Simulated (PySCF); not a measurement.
# Field gradients at the hydrogen positions

Compound: C6H9FOSi.
Geometry (GFN2-xTB, Å), atoms numbered from 1 in this order:
```xyz
18
C6H9FOSi angstrom
C      1.6717    1.2815   -1.1030
C      1.9834    0.5349   -0.0591
C      1.8104   -0.9462   -0.0023
Si     0.2525   -1.4138    1.0038
C     -1.2172   -0.6864    0.0364
F     -1.5816   -1.4251   -1.0331
C     -1.8596    0.4612    0.2761
C     -2.9451    0.9902   -0.5444
O     -3.5274    2.0223   -0.3231
H      1.2822    0.8493   -2.0106
H      1.7985    2.3501   -1.1011
H      2.3697    0.9928    0.8420
H      1.7211   -1.3490   -1.0128
H      2.6858   -1.4037    0.4596
H      0.0725   -2.8649    1.0525
H      0.2450   -0.7923    2.3279
H     -1.5639    1.0461    1.1332
H     -3.2068    0.3594   -1.4136
```

Level: PBE0/pcSseg-1 (PySCF, non-relativistic); Q(2H) = 0.00286 b; rigid geometry, the same for H and D, with no vibrational averaging.

Question: Rank these positions by the coupling χzz of a deuteron there, largest first.
A. H18 (formyl hydrogen)
B. H12 (vinylic hydrogen)
C. H10 (vinylic hydrogen)
D. H15 (Si–H hydrogen)
E. H13 (methylene hydrogen)

Answer: C (225 kHz), B (218 kHz), E (208 kHz), A (181 kHz), D (108 kHz).

Question: Tabulate Vzz, the asymmetry η and χzz = 234.96 MHz × Q × Vzz for every hydrogen position.

Answer: 
```
atom  bonded to  bond length (Å)  Vzz (au)     η  χzz (kHz)
 H10         C1            1.078    0.3349  0.06        225
 H11         C1            1.076    0.3395  0.05        228
 H12         C2            1.082    0.3243  0.06        218
 H13         C3            1.091    0.3089  0.03        208
 H14         C3            1.090    0.3130  0.03        210
 H15        Si4            1.463    0.1610  0.01        108
 H16        Si4            1.463    0.1612  0.02        108
 H17         C7            1.079    0.3276  0.08        220
 H18         C8            1.105    0.2698  0.03        181
```

Question: Average by the element that carries the hydrogen.

Answer: on C: 213 kHz over 7 positions, mean bond length 1.086 Å; on Si: 108 kHz over 2 positions, mean bond length 1.463 Å.

Question: How does χzz go with the bond length over the 7 C–H bonds?

Answer: A straight-line fit has a slope of -14.9 kHz for each 0.01 Å, with a correlation coefficient of -0.99, over lengths from 1.076 to 1.105 Å. The longer bonds have the smaller couplings here.

Isolated species at its GFN2-xTB geometry (one conformer only). GFN2-xTB bond lengths can be off by several hundredths of an ångström, more for odd bonds, and the gradients follow them. A larger basis could move these couplings by a tenth or more.

Time and hardware: the PBE0/pcSseg-1 NMR shielding run behind this (18 atoms in its input) took 86 s of wall time on one thread of Arm Neoverse N1, with a peak memory of 0.93 GiB. The host was shared with other jobs, which can slow a run.
